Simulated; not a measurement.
A set of 12 reactions (atomization), with CCSD(T)/CBS values in kJ/mol:

| reaction | ΔE |
| --- | --- |
| `O[SiH2]C[SiH2]S` → C• + 8 H• + O• + S• + 2 Si• | 4458.0 |
| `[SiH3][GeH2][Cl]` → Cl• + Ge• + 5 H• + Si• | 2190.9 |
| `[AlH2][NH][Ga]([Cl])[GaH2]` → Al• + Cl• + 2 Ga• + 5 H• + N• | 2736.3 |
| `CC[O][GeH]([F])[F]` → 2 C• + 2 F• + Ge• + 6 H• + O• | 4558.3 |
| `[SiH3]OB(O[SiH3])O[SiH3]` → B• + 9 H• + 3 O• + 3 Si• | 5988.1 |
| `FCOC(F)[SiH3]` → 2 C• + 2 F• + 6 H• + O• + Si• | 4321.4 |
| `[BH3-]C#[N+]C` → B• + 2 C• + 6 H• + N• | 3791.1 |
| `N[SiH](N)S` → 6 H• + 2 N• + S• + Si• | 3371.3 |
| `N#CC#CC#N` → 4 C• + 2 N• | 3297.9 |
| `CC[CH2][SbH2]` → 3 C• + 9 H• + Sb• | 4541.9 |
| `[NH2][AlH][O][SiH2][SiH3]` → Al• + 8 H• + N• + O• + 2 Si• | 4276.9 |
| `[F][GeH]1[CH2][GaH]1` → C• + F• + Ga• + Ge• + 4 H• | 2397.1 |

Computed with an electronic-structure code on PBE0-D4/def2-TZVP structures; ΔE is electronic, products minus reactants. CBS: MP2 limit from def2 TZ/QZ plus the TZ coupled-cluster correction, frozen cores. This one scheme is used for every species, atoms too. DFT in def2-TZVPP. B3LYP here is the variant with VWN-RPA as its local correlation; programs differ in this. Open shells (•) are unrestricted, without spin–orbit coupling. Spin–orbit coupling would lower the free atoms: a little for Al, B, C, Cl, F, O, S, Si; clearly for Ga, Ge. def2 core potentials past Kr. Bonds to Ga, Ge, Sb are less sure, by a few kJ/mol each and by 10 to 20 or more in all where they break to atoms, as the def2 sets lack core-valence functions. Scalar relativity is left out up to krypton. Each species was taken in one conformer, which may not be the lowest. Close contacts that the SMILES don't draw, and that count in the energies: H···Ga 1.92 Å in `[AlH2][NH][Ga]([Cl])[GaH2]`.

Q: Give the mean, mean absolute and largest difference (level minus CCSD(T)/CBS, kJ/mol) for: PBE-D4, r2SCAN-D4, PBE0-D4, B3LYP-D4, ωB97M-V, B2PLYP, PBE, r2SCAN, B3LYP, HF/def2-TZVPP, SCS-MP2/def2-TZVPP, CCSD/def2-TZVPP, MP2/def2-QZVPP, CCSD/CBS(def2). (Estimate.)

A: Computed: 
| level | mean | mean absolute | largest |
| --- | --- | --- | --- |
| PBE-D4 | 44.6 | 70.5 | 283.2 |
| r2SCAN-D4 | 1.0 | 15.8 | 43.8 |
| PBE0-D4 | -23.8 | 47.9 | -103.0 |
| B3LYP-D4 | -10.9 | 31.4 | 56.5 |
| ωB97M-V | -0.1 | 18.1 | 41.9 |
| B2PLYP | -48.1 | 56.2 | -79.7 |
| PBE | 21.3 | 71.9 | 271.7 |
| r2SCAN | -4.8 | 19.1 | 40.4 |
| B3LYP | -48.5 | 60.7 | -106.2 |
| HF/def2-TZVPP | -1072.1 | 1072.1 | -1444.6 |
| SCS-MP2/def2-TZVPP | -52.5 | 58.0 | -96.0 |
| CCSD/def2-TZVPP | -159.6 | 159.6 | -227.7 |
| MP2/def2-QZVPP | 15.6 | 41.1 | 163.3 |
| CCSD/CBS(def2) | -58.4 | 58.4 | -118.5 |

The largest T1 diagnostic in the set is 0.018, for Al• (customary mark 0.045).

CCSD(T)/CBS is a level of theory with its own doubt, and the functionals carry their triple-zeta basis error, so these figures describe this set and don't rank the functionals.

Wall-clock times of runs on species here (6 to 16 atoms): PBE-D4/def2-TZVPP single point (12 runs), 1.3 to 17 s each on 2 to 4 threads, plus one NVIDIA H100 GPU for 3 of the runs; r2SCAN-D4/def2-TZVPP single point (12 runs), 2.4 to 19 s each on 2 to 4 threads, plus one NVIDIA H100 GPU for 3 of the runs; B97M-V/def2-TZVPP single point (7 runs), 4.4 to 24 s each on 2 to 4 threads, plus one NVIDIA H100 GPU for 3 of the runs; wB97M-V/def2-TZVPP single point (12 runs), 5.5 to 27 s each on 2 to 4 threads, plus one NVIDIA H100 GPU for 3 of the runs; PBE0-D4/def2-TZVP relaxation (12 runs), 9.5 to 71 s each on 2 to 4 threads, plus one NVIDIA H100 GPU for 3 of the runs; PBE0-D4/def2-TZVP vibrational analysis (7 runs), 55 s to 3.4 min each on 2 to 4 threads, plus one NVIDIA H100 GPU for 3 of the runs. They ran on various AMD EPYC, Arm Neoverse and Intel Xeon processors (where recorded). Some hosts and some GPUs were shared, and the program was a development build.
